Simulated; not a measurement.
Q: Coulomb parameter of the 4d shell of neutral rhodium in the model configuration [Kr] 4d8 5s1, as a second difference U = [E(n + 0.5) + E(n - 0.5) - 2 E(n)] / (0.5)^2 with all orbitals relaxed. "Bare": the charge of the atom changes with n. "Screened": the 5s shell takes up the change at fixed total charge, which measures U(4d,4d) + U(5s,5s) - 2 U(4d,5s). Calculated with a radial shooting solver on a logarithmic mesh with Libxc functionals: Dirac Kohn-Sham, PBE, spin-unpolarised, spherical densities, finite nucleus; open shells are shared between the two j in proportion to 2j + 1; Fermi nuclear charge, rms radius 4.4945 fm. Estimate both.

A: U(bare) = 9.485 eV, U(screened by 5s) = 1.572 eV. The step up makes a negative ion, whose loosely bound charge lowers the bare value.

Time and hardware: 5 timed runs behind this took 0.2 to 0.23 s of wall time each (median 0.21 s), on one thread (processor not recorded).
